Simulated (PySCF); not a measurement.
## Computed vibrations of [La(C4H4)]+

[La(C4H4)]+ (singlet). PySCF 2.14.0, RKS B3LYP, La lcecp-1-SVP with ECP46, C def2-SVP, H def2-SVP; non-relativistic Hamiltonian with scalar-relativistic core potentials where named; density fitting; no spin-orbit coupling. Central differences of gradients.

```xyz
9

La    0.0000    0.0000   -0.6408
C     1.0274    0.0000    1.6988
C     0.0000    1.0274    1.6988
C    -1.0274    0.0000    1.6988
C     0.0000   -1.0274    1.6988
H     2.1088    0.0000    1.8508
H     0.0000    2.1088    1.8508
H    -2.1088    0.0000    1.8508
H     0.0000   -2.1088    1.8508
```

Run from Python with OMP_NUM_THREADS=2. Where DIIS fails, smearing, a level shift and second-order steps follow.
It took 80 s on 2 threads of Intel(R) Xeon(R) 6975P-C (Granite Rapids), on a shared host.

(1) What are the harmonic wavenumbers and infrared intensities?

(2) Is this a minimum?

## Answers

(1) Modes are labelled in C4v; negative numbers are unstable modes, those under 60 cm⁻¹ near the noise; a finer grid moves soft modes by up to 10 cm⁻¹.
```
cm⁻¹  km/mol  symmetry
 198     2.8         e
 198     2.8         e
 358     0.6        a1
 594    37.8         e
 594    37.8         e
 676     0.0        b1
 796    87.6        a1
 816     0.0        b1
 931    31.7         e
 931    31.7         e
 954     0.0        b1
 960     0.0        b2
1179     0.0        a2
1224     0.0        b2
1272     1.5        a1
1342     2.5         e
1342     2.5         e
3203     0.0        b1
3217     6.1         e
3217     6.1         e
3236     6.5        a1
```

(2) Yes. Ideal gas at 298.15 K and 1 bar: S = 307.0 J/(mol K), Cp = 83.8 J/(mol K), H − H(0 K) = 16.0 kJ/mol (rigid rotor, harmonic modes, spin degeneracy alone).
